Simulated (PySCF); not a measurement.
CHF₂NOSi, SMILES O=C=N[SiH](F)F.

Geometry optimised at B3LYP-D3(BJ)/def2-SVP. The values are those of a single conformer.

Two levels are set side by side: TDA-PBE/def2-SVPD (PySCF) and TDA-LC-ωPBE/def2-SVPD (PySCF). Vertical, same geometry. The lowest singlet is HOMO→LUMO 92 % with PBE and HOMO→LUMO+1 62 %, HOMO−1→LUMO+2 13 %, HOMO→LUMO+5 13 % with the other functional; states are paired by order. Differences are taken from unrounded values.

```json
[
 {"quantity": "lowest singlet excitation (eV)", "TDA-LC-ωPBE": "7.35", "TDA-PBE": "6.93", "TDA-PBE minus TDA-LC-ωPBE": "-0.43"},
 {"quantity": "lowest triplet excitation (TDA) (eV)", "TDA-LC-ωPBE": "6.62", "TDA-PBE": "6.38", "TDA-PBE minus TDA-LC-ωPBE": "-0.23"},
 {"quantity": "first bright state (f over 0.05) (eV)", "TDA-LC-ωPBE": "10.10", "TDA-PBE": "8.34", "TDA-PBE minus TDA-LC-ωPBE": "-1.77"},
 {"quantity": "its oscillator strength", "TDA-LC-ωPBE": "1.27", "TDA-PBE": "0.39", "TDA-PBE minus TDA-LC-ωPBE": "-0.89"}
]
```

A lower first singlet is the usual sign of a functional without exact exchange. Differences between two approximate levels are no errors against the true value.

Rough cost on one machine, each run with all the roots and properties that it gave: TDA-LC-ωPBE against TDA-PBE about 3 times.
